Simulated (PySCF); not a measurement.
How do the members of this family differ from one of them?

PySCF, CAM-B3LYP/def2-SVPD, density fitting, gas phase; each molecule at its own PBE0-D3(BJ)/def2-SVP geometry, one conformer. Singlet excitations by full TDDFT with frozen cores and triplets by Tamm–Dancoff TDDFT. 

Reference: `[H][Sn]([CH3])([CH3])[Cl]`, with HOMO energy -9.43 eV, LUMO energy 0.53 eV, lowest singlet excitation 6.55 eV, lowest triplet excitation 6.12 eV, mean polarisability 79.9 au and dipole moment 3.44 D.

Changes against it:

```json
{"molecule": "[H][Sn]([CH3])([CH3])[O]CC", "change": "one ligand: Cl to OEt", "Δ HOMO energy (eV)": "+0.89", "Δ LUMO energy (eV)": "+0.29", "Δ lowest singlet excitation (eV)": "-0.32", "Δ lowest triplet excitation (eV)": "-0.32", "Δ mean polarisability (au)": "+15.4", "Δ dipole moment (D)": "-1.51"}
{"molecule": "[H][Sn]([CH3])([CH3])[N]=C=O", "change": "one ligand: Cl to NCO", "Δ HOMO energy (eV)": "+0.24", "Δ LUMO energy (eV)": "+0.05", "Δ lowest singlet excitation (eV)": "+0.42", "Δ lowest triplet excitation (eV)": "+0.39", "Δ mean polarisability (au)": "+5.0", "Δ dipole moment (D)": "+1.38"}
{"molecule": "[H][Sn]([CH3])([CH3])[SiH3]", "change": "one ligand: Cl to SiH3", "Δ HOMO energy (eV)": "+0.70", "Δ LUMO energy (eV)": "+0.28", "Δ lowest singlet excitation (eV)": "+0.17", "Δ lowest triplet excitation (eV)": "-0.14", "Δ mean polarisability (au)": "+20.8", "Δ dipole moment (D)": "-2.67"}
{"molecule": "[H][Sn]([CH3])([CH3])[CH2]C", "change": "one ligand: Cl to Et", "Δ HOMO energy (eV)": "+0.74", "Δ LUMO energy (eV)": "+0.41", "Δ lowest singlet excitation (eV)": "+0.36", "Δ lowest triplet excitation (eV)": "+0.39", "Δ mean polarisability (au)": "+12.5", "Δ dipole moment (D)": "-2.81"}
{"molecule": "[H][Sn]([CH3])([CH3])[NH]C(C)C", "change": "one ligand: Cl to NHiPr", "Δ HOMO energy (eV)": "+1.85", "Δ LUMO energy (eV)": "+0.42", "Δ lowest singlet excitation (eV)": "-0.89", "Δ lowest triplet excitation (eV)": "-0.94", "Δ mean polarisability (au)": "+31.1", "Δ dipole moment (D)": "-3.10"}
{"molecule": "[H][Sn]([CH3])([CH3])[O]C(C)C", "change": "one ligand: Cl to OiPr", "Δ HOMO energy (eV)": "+0.92", "Δ LUMO energy (eV)": "+0.28", "Δ lowest singlet excitation (eV)": "-0.23", "Δ lowest triplet excitation (eV)": "-0.23", "Δ mean polarisability (au)": "+27.0", "Δ dipole moment (D)": "-1.74"}
{"molecule": "[H][Sn]([CH3])([CH3])[CH2]CCC", "change": "one ligand: Cl to nBu", "Δ HOMO energy (eV)": "+0.75", "Δ LUMO energy (eV)": "+0.40", "Δ lowest singlet excitation (eV)": "+0.41", "Δ lowest triplet excitation (eV)": "+0.46", "Δ mean polarisability (au)": "+37.2", "Δ dipole moment (D)": "-2.80"}
{"molecule": "[H][Sn]([CH3])([CH3])[O][Si](C)(C)C", "change": "one ligand: Cl to OSiMe3", "Δ HOMO energy (eV)": "+0.64", "Δ LUMO energy (eV)": "+0.23", "Δ lowest singlet excitation (eV)": "+0.15", "Δ lowest triplet excitation (eV)": "+0.19", "Δ mean polarisability (au)": "+48.7", "Δ dipole moment (D)": "-1.62"}
{"molecule": "[H][Sn]([CH3])([CH3])[O]C(C)=O", "change": "one ligand: Cl to OAc1", "Δ HOMO energy (eV)": "+0.28", "Δ LUMO energy (eV)": "+0.18", "Δ lowest singlet excitation (eV)": "-0.50", "Δ lowest triplet excitation (eV)": "-0.51", "Δ mean polarisability (au)": "+14.5", "Δ dipole moment (D)": "-1.64"}
{"molecule": "[H][Sn]([CH3])([CH3])[N]1CCCC1", "change": "one ligand: Cl to pyrrolidide", "Δ HOMO energy (eV)": "+2.25", "Δ LUMO energy (eV)": "+0.35", "Δ lowest singlet excitation (eV)": "-1.16", "Δ lowest triplet excitation (eV)": "-1.16", "Δ mean polarisability (au)": "+37.6", "Δ dipole moment (D)": "-2.33"}
{"molecule": "[H][Sn]([CH3])([CH3])[Br]", "change": "one ligand: Cl to Br", "Δ HOMO energy (eV)": "+0.39", "Δ LUMO energy (eV)": "-0.19", "Δ lowest singlet excitation (eV)": "-0.57", "Δ lowest triplet excitation (eV)": "-0.55", "Δ mean polarisability (au)": "+8.5", "Δ dipole moment (D)": "-0.10"}
```

Rows whose labels were lost:

```
row  Δ HOMO energy (eV)  Δ LUMO energy (eV)  Δ lowest singlet excitation (eV)  Δ lowest triplet excitation (eV)  Δ mean polarisability (au)  Δ dipole moment (D)
  P               +1.00               -0.56                             -1.47                             -1.45                       +23.6                -0.33
  Q               +1.29               +0.40                             +0.04                             -0.02                       +36.8                -2.89
  R               -0.28               +0.24                             +0.52                             +0.53                       -15.4                -0.04
```

Problem. Which row belongs to which of `[H][Sn]([CH3])([CH3])[F]` (one ligand: Cl to F), `[H][Sn]([CH3])([CH3])[C](C)(C)C` (one ligand: Cl to tBu) and `[H][Sn]([CH3])([CH3])[I]` (one ligand: Cl to I)?

Solution. P = `[H][Sn]([CH3])([CH3])[I]`, Q = `[H][Sn]([CH3])([CH3])[C](C)(C)C` and R = `[H][Sn]([CH3])([CH3])[F]`. P and Q are told apart most clearly by the dipole moment (-0.33 against -2.89 D); P and R are told apart most clearly by the mean polarisability (+23.6 against -15.4 au); Q and R are told apart most clearly by the mean polarisability (+36.8 against -15.4 au).

Problem. Which row has the smallest HOMO–LUMO gap and which the largest, and does the HOMO or the LUMO shift more there?

Solution. Smallest, counted from the reference: `[H][Sn]([CH3])([CH3])[N]1CCCC1`, -1.90 eV (HOMO +2.25, LUMO +0.35), the larger shift being that of the HOMO. Largest: R, +0.52 eV (HOMO -0.28, LUMO +0.24), the larger shift being that of neither alone.

Problem. Fit a straight line for the change of the lowest singlet excitation against that of the lowest triplet excitation over the labelled rows, and test it on P, Q and R.

Solution. Over the 11 labelled rows the slope is 0.981 eV/eV, the intercept +0.02 eV, r = 0.98 and the standard error 0.1 eV. P: predicted -1.40, computed -1.47 eV; Q: predicted 0.00, computed +0.04 eV; R: predicted +0.54, computed +0.52 eV. The mean miss is 0.042 eV, against 0.74 eV for guessing the labelled rows' mean: the line carries over to these rows.

Run times: 15 timed runs behind this (TDDFT CAM-B3LYP/def2-SVPD; inputs of 11 to 24 atoms) took 44 s to 5.2 min of wall time each (median 2.7 min), on one thread of various Arm Neoverse and Intel Xeon processors (where recorded). Some hosts were shared with other jobs, which can slow a run.
